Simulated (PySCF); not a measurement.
Here is a job for PySCF.
```python
from pyscf import gto, scf, mp

mol = gto.M(
    atom='''
C    -1.35694313   -0.34695005   -0.01470161
O    -0.11621097   -0.92096213   -0.20521993
C     1.01595326    0.07657087   -0.15725667
O     0.77579441    1.25696160    0.28556146
H    -1.96902920   -0.39407010   -0.93383438
H    -1.90675889   -0.86419747    0.79042516
H    -1.21390419    0.70871758    0.26674643
H     1.85896390   -0.51617084    0.26568012
''',
    basis='def2-tzvp',
    charge=-1,
    spin=1,
    verbose=4,
)

mf = scf.UHF(mol)
mf.kernel()

pt = mp.MP2(mf, frozen=4)
pt.kernel()
print('E(MP2) = %.10f' % pt.e_tot)
mf.analyze()
```

Estimate the SCF-reference HOMO energy that MP2/def2-TZVP (PySCF) returns for this input.

-1.45 eV

Give the SCF-reference <S^2> at the level MP2/def2-TZVP.

0.764

Predict the number of basis functions from MP2/def2-TZVP.

148

What MP2 correlation energy does MP2/def2-TZVP give?

-0.8033 Eh

Estimate the nuclear repulsion energy that MP2/def2-TZVP returns for this input.

118.3957 Eh

Estimate the total energy that MP2/def2-TZVP returns for this input.

-228.6020 Eh

These values belong to the state on which the SCF converged, which isn't shown to be the lowest.

Roughly what does it cost on one core?

about 20 core-seconds (a rough figure).
